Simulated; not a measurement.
`CB([SiH3])BS` + `OBCl` → `OBBS` + `CB([SiH3])Cl`  (redistribution)

Calculated with an electronic-structure code (gas phase, PBE0-D4/def2-TZVP geometries, no zero-point term in ΔE). CCSD(T)/CBS is the MP2 limit (def2-TZVPP, def2-QZVPP) plus CCSD(T) − MP2 in def2-TZVPP, frozen cores. This one scheme is used for every species. Functionals use def2-TZVPP. B3LYP here is the variant with VWN-RPA as its local correlation; programs differ in this. One conformer a species, not always the lowest.

| level | ΔE (eV) |
| --- | --- |
| PBE-D4 | 0.24 |
| B3LYP-D4 | 0.21 |
| ωB97X-V | 0.18 |
| PBE | 0.22 |
| CCSD/def2-TZVPP | 0.18 |
| CCSD(T)/def2-TZVPP | 0.19 |
| HF/CBS(def2) | 0.16 |
| MP2/CBS(def2) | 0.20 |

(1) What does CCSD(T)/CBS give? (Best estimate.)

Largest T1 diagnostic among the species: 0.016.

Answers

(1) The program gave: +0.19 eV. The listed levels differ from it by 0.05, 0.02, -0.01, 0.03, -0.01, 0.00, -0.03, 0.01 eV.

In def2-TZVPP, CCSD(T) changes the Hartree–Fock value by +0.03 eV (the triples alone add +0.01 eV) and MP2 changes it by +0.05 eV.

CCSD(T)/CBS has its own doubt, a few kJ/mol and more with outer-core shells, so smaller differences from it don't rank the levels.

Wall times of runs on species here (5 to 13 atoms): PBE-D4/def2-TZVPP single point (4 runs), 0.9 to 4.9 s each on 2 to 4 threads; CCSD(T)/def2-QZVPP single point, 4.8 min on 2 threads. They ran on Arm Neoverse V1 or Arm Neoverse V2 (where recorded). Some hosts were shared with other jobs. The program was a development build.
